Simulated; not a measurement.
Results of a calculation; reference values are marked as such.
Species: the bohrium ion Bh4+. Configuration: [Rn] 5f14 6d3.

Code: a radial shooting solver on a logarithmic mesh with Libxc functionals. Model: Dirac Kohn-Sham, PBE, spin-unpolarised, spherical densities, point nucleus; open shells fill j = l - 1/2 first.

Energy parts (hartree):
| part | energy |
|---|---|
| total | -41882.1072 |
| kinetic | 57882.5586 |
| electron-nucleus | -114116.8444 |
| Hartree | 14993.3377 |
| exchange-correlation | -641.1590 |

Orbitals (lengths in bohr, moments of r in powers of bohr; <r^-3> diverges for s and p1/2):
orbital	occ.	eigenvalue (hartree)	<r>	<r^-3>
1s1/2	2	-6255.019	0.01063	-
2s1/2	2	-1244.325	0.04373	-
2p1/2	2	-1203.854	0.03450	-
2p3/2	4	-894.4042	0.04706	62070
3s1/2	2	-329.7506	0.1153	-
3p1/2	2	-311.7208	0.1074	-
3p3/2	4	-237.6480	0.1297	16500
3d3/2	4	-211.5970	0.1109	2979
3d5/2	6	-198.2885	0.1171	2062
4s1/2	2	-92.56173	0.2480	-
4p1/2	2	-84.16977	0.2445	-
4p3/2	4	-63.46159	0.2860	4725
4d3/2	4	-50.97360	0.2781	826.9
4d5/2	6	-47.48886	0.2894	553.3
4f5/2	6	-31.05487	0.2696	148.0
4f7/2	8	-30.05045	0.2749	135.2
5s1/2	2	-23.82642	0.4960	-
5p1/2	2	-20.24561	0.5077	-
5p3/2	4	-14.55531	0.5920	1289
5d3/2	4	-9.50419	0.6346	199.4
5d5/2	6	-8.68390	0.6614	130.5
6s1/2	2	-5.08662	1.050	-
6p1/2	2	-3.91181	1.139	-
5f5/2	6	-2.89758	0.8188	23.13
6p3/2	4	-2.86903	1.375	221.4
5f7/2	8	-2.74700	0.8401	20.62
6d3/2	3	-1.58359	1.780	21.50
6d5/2	0	-1.49722	1.869	13.63

The highest occupied level is 6d3/2 at -43.092 eV. For comparison, the ionisation energy in NIST's Atomic Spectra Database is 49.0 eV (semi-empirical). In exact Kohn-Sham theory the highest level is minus the ionisation energy, but local and semilocal functionals leave it too shallow, through self-interaction and a potential that decays too fast; potentials with the right tail come closer. The density falls to 0.001 e/bohr^3 at r = 3.38 bohr.

Beside tabulated values, note that spin-unpolarised runs miss the spin-polarisation part of the exchange energy of open shells.

Time and hardware: the run behind this needed 0.22 s of wall time on one thread (processor not recorded).
